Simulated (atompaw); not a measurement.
# Building the PAW (atompaw) potential for thulium (Tm) (LDA (PW92), scalar-relativistic).

```
Element                 : thulium
Generator               : atompaw 4.2.0.5
Type                    : PAW
Functional              : LDA (PW92)
Relativity              : scalar-relativistic
Frozen core             : [Kr] 4d10
Valence charge          : 23
Reference configuration : 4f13 5s2 5p6 5d0 6s2 6p0
Partial waves           : 5s (bound): rc 2.00 bohr; 6s (bound): rc 1.95 bohr; 5p (bound): rc 2.35 bohr; 6p (bound, empty): rc 3.00 bohr; 5d (bound, empty): rc 3.00 bohr; 5d channel at 0.55 Ry: rc 3.00 bohr; 4f (bound): rc 0.65 bohr; 4f channel at 4.4 Ry: rc 0.65 bohr
Local potential         : bessel scheme, radius 2.45 bohr
Core correction         : smooth core density matched at 2.50 bohr
Augmentation charge     : sinc compensation charge, radius 2.25 bohr; PAW radius 3.00 bohr; waves and projectors: modrrkj vanderbiltortho
```

All-electron outer shells of the reference configuration (LDA (PW92), scalar-relativistic, ld1.x):

```
shell  level (eV)  outermost node (bohr)  outermost maximum (bohr)
   4p     -325.67                   0.26                      0.49
   4d     -171.46                   0.24                      0.50
   5s      -53.55                   0.59                      1.10
   5p      -27.06                   0.64                      1.26
   6s       -4.03                   1.49                      3.25
   4f       -3.32                      –                      0.49
   6p       -1.17                   1.84                      4.67
   5d       -0.95                   0.72                      2.12
```

Results:

```
Cutoffs needed                                           : over 300 Ry and over 300 Ry (the cutoffs (Ry, on a coarse ladder) from which the occupation-weighted sum of valence levels, in a spherical-Bessel basis at the reference potential, stays within 10 and 1 mRy of its value at 400 Ry)
Ghost test                                               : no extra level below or beside the all-electron valence levels (s, p, d, f tested) (spherical-Bessel basis up to 400 Ry, 20 bohr box)
Lowest eigenvalue of the overlap operator                : 0.09 (d channel)
Overlap eigenvalues printed by atompaw (projector basis) : 0.0145, 0.156, 0.566, 1.64, 2.5, 4, 15.2, 1.39e+04
Share of each valence orbital outside the PAW sphere     : 5s 0 %, 6s 72 %, 5p 1 %, 6p 93 %, 5d 53 %, 4f 1 %
```

Generation and tests took about 29 s on one core of a shared server CPU.
